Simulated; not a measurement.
Question: The table gives one normalised radial function P(r) = r R(r) of Am+ in [Rn] 5f7 7s1 (r in bohr). Method: scalar-relativistic Kohn-Sham, Slater X-alpha with alpha = 1.017, spin-polarised, spherical densities, point nucleus; open shells are filled with parallel spins first (spin-orbit coupling, left out, can overturn this in heavy ions); computed with a radial shooting solver on a logarithmic mesh with Libxc functionals.

r            P
0.0009955   0.0768
0.001168    0.0844
0.001371    0.0923
0.001609    0.1004
0.001873    0.1083
0.002198    0.1164
0.002579    0.1242
0.003027    0.1311
0.003552    0.1366
0.004135    0.1400
0.004852    0.1409
0.005694    0.1380
0.006682    0.1305
0.007779    0.1181
0.009129    0.0984
0.01071     0.0712
0.01257     0.0362
0.01475    -0.0061
0.01718    -0.0515
0.02016    -0.1019
0.02365    -0.1497
0.02776    -0.1880
0.03257    -0.2083
0.03792    -0.2026
0.0445     -0.1635
0.05222    -0.0882
0.06128     0.0173
0.07191     0.1360
0.08372     0.2351
0.09825     0.2913
0.1153      0.2671
0.1353      0.1495
0.1588     -0.0418
0.1848     -0.2393
0.2169     -0.3838
0.2545     -0.3872
0.2987     -0.2177
0.3505      0.0809
0.4081      0.3794
0.4789      0.5720
0.562       0.5344
0.6595      0.2506
0.7739     -0.1908
0.901      -0.6176
1.057      -0.9367
1.241      -1.0476
1.456      -0.9598
1.695      -0.7584
1.989      -0.5102
2.334      -0.2949
2.739      -0.1455
3.215      -0.0605
3.742      -0.0220
4.392      -0.0061
5.154      -0.0013
6.048      -0.0002
7.097      0.0000
8.262      0.0000
9.696      0.0000
11.38      0.0000

Which n and l does it have? It may be an empty orbital.

Answer: n = 6, l = 0: the number of nodes gives n - l - 1 = 5, the rise at small r (about r^(l+1), flatter next to the nucleus through relativity) gives l, and the extent must fit the shell. The curve is that of 6s up; the table hardly tells the two spins apart. 6s up: eigenvalue -64.727 eV, 5 radial nodes at r = 0.0144, 0.0598, 0.154, 0.337, 0.725 bohr, <r> = 1.35 bohr, 90 % of the charge inside 1.92 bohr.

The run behind this took 0.57 s on one thread (processor not recorded).
